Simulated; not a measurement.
Species: Os+. Configuration: [Kr] 4d10 4f14 5s2 5p5 5d6 6s2 (not the ground configuration).

All-electron calculation, scalar-relativistic Kohn-Sham, PBE, spin-polarised, spherical densities, finite nucleus; open shells are filled with parallel spins first (spin-orbit coupling, left out, can overturn this in heavy ions); Fermi nuclear charge, rms radius 5.4126 fm. Program: a radial shooting solver on a logarithmic mesh with Libxc functionals.

Energy parts (eV):
total: -469363.41
kinetic: 520014.34
electron-nucleus: -1162092.40
Hartree: 181905.64
exchange-correlation: -9190.99

Orbitals (lengths in bohr, moments of r in powers of bohr; r(max) is where P^2 peaks; r(90%) holds 90 % of the orbital's charge):
\begin{tabular}{lrrrrrr}
orbital & occ. & eigenvalue (eV) & <r^2> & r(max) & r(90%) & <r> \\ \hline
1s up & 1 & -73860.59 & 0.0004336 & 0.01103 & 0.0323 & 0.01774 \\
1s down & 1 & -73860.47 & 0.0004336 & 0.01103 & 0.0323 & 0.01774 \\
2s up & 1 & -12875.98 & 0.006643 & 0.06340 & 0.116 & 0.07491 \\
2s down & 1 & -12875.67 & 0.006643 & 0.06340 & 0.116 & 0.07491 \\
2p up & 3 & -11216.74 & 0.005532 & 0.05219 & 0.110 & 0.06728 \\
2p down & 3 & -11216.44 & 0.005532 & 0.05219 & 0.110 & 0.06728 \\
3s up & 1 & -3007.026 & 0.04299 & 0.1788 & 0.284 & 0.1939 \\
3s down & 1 & -3006.874 & 0.04299 & 0.1788 & 0.284 & 0.1939 \\
3p up & 3 & -2519.578 & 0.04388 & 0.1774 & 0.291 & 0.1945 \\
3p down & 3 & -2519.403 & 0.04388 & 0.1774 & 0.291 & 0.1945 \\
3d up & 5 & -1974.199 & 0.03637 & 0.1444 & 0.273 & 0.1762 \\
3d down & 5 & -1973.942 & 0.03637 & 0.1445 & 0.273 & 0.1762 \\
4s up & 1 & -645.5862 & 0.2105 & 0.4048 & 0.620 & 0.4319 \\
4s down & 1 & -645.2109 & 0.2105 & 0.4049 & 0.620 & 0.4319 \\
4p up & 3 & -485.6448 & 0.2400 & 0.4251 & 0.667 & 0.4594 \\
4p down & 3 & -485.2795 & 0.2399 & 0.4252 & 0.667 & 0.4594 \\
4d up & 5 & -286.8412 & 0.2769 & 0.4346 & 0.732 & 0.4891 \\
4d down & 5 & -286.4033 & 0.2763 & 0.4346 & 0.731 & 0.4887 \\
4f up & 7 & -65.9832 & 0.3820 & 0.4057 & 0.909 & 0.5567 \\
4f down & 7 & -65.2396 & 0.3750 & 0.4055 & 0.899 & 0.5525 \\
5s up & 1 & -105.7436 & 1.128 & 0.9136 & 1.44 & 1.003 \\
5s down & 1 & -102.7493 & 1.116 & 0.9088 & 1.43 & 0.9973 \\
5p up & 3 & -64.8016 & 1.515 & 1.029 & 1.68 & 1.158 \\
5p down & 2 & -61.3051 & 1.508 & 1.022 & 1.68 & 1.154 \\
5d up & 5 & -18.5182 & 3.139 & 1.317 & 2.51 & 1.638 \\
5d down & 1 & -15.1583 & 3.444 & 1.322 & 2.66 & 1.704 \\
6s up & 1 & -15.0330 & 7.797 & 2.298 & 3.83 & 2.630 \\
6s down & 1 & -13.5029 & 8.544 & 2.377 & 4.02 & 2.750 \\
\end{tabular}

The highest occupied level is 6s down at -13.503 eV. The electron density at the nucleus is 1.789e+06 e/bohr^3 (large components only). The density falls to 0.001 e/bohr^3 at r = 4.25 bohr.

Cost: the calculation behind this needed 0.32 s (wall time) on one thread (processor not recorded).
